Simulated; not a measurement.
The numbers below are computed, except where a source is named.
Species: Fm XIX. Configuration: [Hg] 5f2.

Code: a radial shooting solver on a logarithmic mesh with Libxc functionals. Model: non-relativistic Kohn-Sham, TPSS, spin-polarised, spherical densities, point nucleus; open shells are filled with parallel spins first (spin-orbit coupling, left out, can overturn this in heavy ions); meta-GGA in the generalised Kohn-Sham scheme; relativity is left out, which matters for an element this heavy.

Energy parts (hartree):
part                       energy
total                 -31184.5924
kinetic                31179.5568
electron-nucleus      -72820.1747
Hartree                10939.0334
exchange-correlation    -483.0079

Orbitals (lengths in bohr, moments of r in powers of bohr):
orbital  occ.  eigenvalue (hartree)  <1/r>       <r^4>
1s up       1             -4406.213  99.45   2.339e-07
1s down     1             -4406.214  99.45   2.339e-07
2s up       1             -788.8889  23.67  0.00003612
2s down     1             -788.8879  23.67  0.00003612
2p up       3             -765.6672  23.71  0.00002229
2p down     3             -765.6667  23.71  0.00002229
3s up       1             -214.8739  9.395    0.001130
3s down     1             -214.8503  9.396    0.001130
3p up       3             -203.3488  9.362   0.0009719
3p down     3             -203.3273  9.362   0.0009718
3d up       5             -181.8898  9.321   0.0006093
3d down     5             -181.8739  9.321   0.0006092
4s up       1             -66.83886  4.338     0.02032
4s down     1             -66.83357  4.338     0.02031
4p up       3             -61.35057  4.266     0.02051
4p down     3             -61.34387  4.266     0.02049
4d up       5             -51.10789  4.129     0.02030
4d down     5             -51.09759  4.129     0.02028
4f up       7             -36.84534  3.926     0.01810
4f down     7             -36.82612  3.926     0.01807
5s up       1             -25.00043  2.120      0.2915
5s down     1             -24.92706  2.122      0.2909
5p up       3             -22.69178  2.045      0.3295
5p down     3             -22.61536  2.047      0.3290
5d up       5             -18.53802  1.891      0.4317
5d down     5             -18.45670  1.893      0.4316
5f up       2             -13.30250  1.628      0.7324
5f down     0             -13.21842  1.628      0.7369
6s up       1             -12.28613  1.144       3.046
6s down     1             -12.23375  1.139       3.077

The highest occupied level is 6s down at -332.90 eV. The configuration is held as typed, so some empty levels lie below it. The electron density at the nucleus is 7.243e+05 e/bohr^3. For comparison, the ionisation energy in NIST's Atomic Spectra Database is 377 eV (theoretical). In exact Kohn-Sham theory the highest level is minus the ionisation energy, but local and semilocal functionals leave it too shallow, through self-interaction and a potential that decays too fast; potentials with the right tail come closer. Spin moment in Bohr magnetons: 2. The density falls to 0.001 e/bohr^3 at r = 2.17 bohr.

Cost: the run behind this took 0.35 s on one thread (processor not recorded).
